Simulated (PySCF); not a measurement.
## Assignment exercise: C5H7ClO

Bonds (- single, = double, # triple, : aromatic): Cl1-C2 1.801 Å, C2-C3 1.480 Å, C3=C4 1.326 Å, C4-C5 1.495 Å, C5-O6 1.420 Å, O6-C7 1.417 Å, C7-C3 1.505 Å. C2 carries H8, H9; C4 carries H10; C5 carries H11, H12; C7 carries H13, H14.

[PySCF: structure optimised with GFN2-xTB; σ from GIAO-PBE0/pcSseg-1; isolated molecule; one conformer; equivalent nuclei averaged; relativity neglected]

Referencing at the same level of theory: $^{13}$C (186.93 ppm) and $^{1}$H (31.72 ppm) against TMS.

**Question.** Assign these signals to the numbered atoms. $^{13}$C{$^{1}$H} NMR (computed): δ 145.1 (C), 134.9 (CH), 82.5 (CH2), 81.6 (CH2), 45.1 (CH2).

**Answer.** 
145.1 → C3, fully substituted alkene carbon: the olefinic region
134.9 → C4, alkene CH: as expected for a trigonal carbon in a double bond
82.5 → C5, allylic sp3 CH2 bonded to O: deshielded by the electronegative neighbour
81.6 → C7, allylic sp3 CH2 bonded to O
45.1 → C2, allylic sp3 CH2 bonded to Cl: the inductive effect lowers its shielding

C5 and C7 lie closer than the usual error of such a calculation, so a measured spectrum could show them in the other order.

**Question.** Assign these signals to the numbered atoms. $^{1}$H NMR (400 MHz, computed): δ 6.00 (t, 1H), 5.10 (m, 2H), 5.08 (s, 2H), 4.30 (s, 2H).

**Answer.** 
6.00 → H10, hydrogen on an alkene CH: olefinic region
5.10 → H11/H12, hydrogen on an allylic sp3 CH2 bonded to O: its carbon carries O, hence the downfield position
5.08 → H13/H14, hydrogen on an allylic sp3 CH2 bonded to O
4.30 → H8/H9, hydrogen on an allylic sp3 CH2 bonded to Cl: its carbon carries Cl, which withdraws density

H11/H12 and H13/H14 lie closer than the usual error of such a calculation, so a measured spectrum could show them in the other order.

Carbons that carry Cl, above all several Cl atoms, come out too deshielded, partly because spin–orbit coupling is missing. Shifts are as computed. Against solution values, carbons near 30 ppm lie about +3 ppm off and those near 130 ppm about +5 ppm; carbons on Cl a further +6 ppm. Of 1211 compounds with measured shifts, 218 miss one by over three times the rms of a fit or turn the order of signals round; such compounds aren't used in these exercises. Multiplicities follow the n + 1 count of equivalent neighbours, as no J values were calculated; m marks all less simple cases, F and P coupling included.

Timing: the PBE0/pcSseg-1 NMR shielding run behind this (14 atoms in its input) took 9.6 s on one thread (processor not recorded).
